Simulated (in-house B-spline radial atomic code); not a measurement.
Removal energies of one electron outside the [Ne] 3s2 3p6 core along the 19-electron series, with the parts due to correlation (partial-wave tail included) and to Breit and QED terms, both contained in the total; recoil is left out. Computed with a B-spline radial code for spherical atoms: frozen-core Dirac-Hartree-Fock with a screened correlation potential.

```
  ion   Z  removal energy of 3d3/2 (eV)  correlation part of 3d3/2 (eV)  Breit and QED part of 3d3/2 (eV)  removal energy of 3d5/2 (eV)  correlation part of 3d5/2 (eV)  Breit and QED part of 3d5/2 (eV)
Re56+  75                       5528.89                          2.8213                           -4.1471                       5446.22                          2.5422                           -2.3338
Os57+  76                       5718.32                          2.8258                           -4.3675                       5630.35                          2.5365                           -2.4654
Ir58+  77                             ?                               ?                                 ?                             ?                               ?                                 ?
Pt59+  78                       6107.13                          2.8354                           -4.8325                        6007.8                          2.5261                            -2.743
Au60+  79                             ?                               ?                                 ?                             ?                               ?                                 ?
Hg61+  80                        6509.3                          2.8468                           -5.3299                       6397.52                          2.5168                           -3.0404
Tl62+  81                       6715.41                          2.8531                           -5.5913                       6596.98                          2.5125                           -3.1965
Pb63+  82                        6924.9                          2.8597                            -5.861                       6799.51                          2.5085                           -3.3579
Bi64+  83                       7137.76                          2.8667                           -6.1398                       7005.12                          2.5048                           -3.5247
Po65+  84                             ?                               ?                                 ?                             ?                               ?                                 ?
At66+  85                       7573.67                           2.882                           -6.7242                       7425.56                          2.4982                           -3.8739
Rn67+  86                       7796.75                          2.8903                           -7.0303                        7640.4                          2.4955                            -4.057
Fr68+  87                       8023.25                          2.8989                           -7.3458                       7858.32                          2.4929                           -4.2455
Ra69+  88                       8253.19                          2.9078                           -7.6706                       8079.33                          2.4906                           -4.4398
Ac70+  89                       8486.58                          2.9174                           -8.0055                       8303.42                          2.4886                           -4.6398
```

Q: Fill in the row of Ir58+.

A: removal energy of 3d3/2 (eV): 5911.06; correlation part of 3d3/2 (eV): 2.8305; Breit and QED part of 3d3/2 (eV): -4.5961; removal energy of 3d5/2 (eV): 5817.55; correlation part of 3d5/2 (eV): 2.5313; Breit and QED part of 3d5/2 (eV): -2.6018.

Q: Fill in the row of Au60+.

A: removal energy of 3d3/2 (eV): 6306.54; correlation part of 3d3/2 (eV): 2.841; Breit and QED part of 3d3/2 (eV): -5.077; removal energy of 3d5/2 (eV): 6201.13; correlation part of 3d5/2 (eV): 2.5213; Breit and QED part of 3d5/2 (eV): -2.8891.

Q: Fill in the row of Po65+.

A: removal energy of 3d3/2 (eV): 7354.02; correlation part of 3d3/2 (eV): 2.8742; Breit and QED part of 3d3/2 (eV): -6.4275; removal energy of 3d5/2 (eV): 7213.8; correlation part of 3d5/2 (eV): 2.5014; Breit and QED part of 3d5/2 (eV): -3.6966.

Timing: 14 timed runs behind this took 20 to 70 s of wall time each (median 52 s), on one thread (processor not recorded).
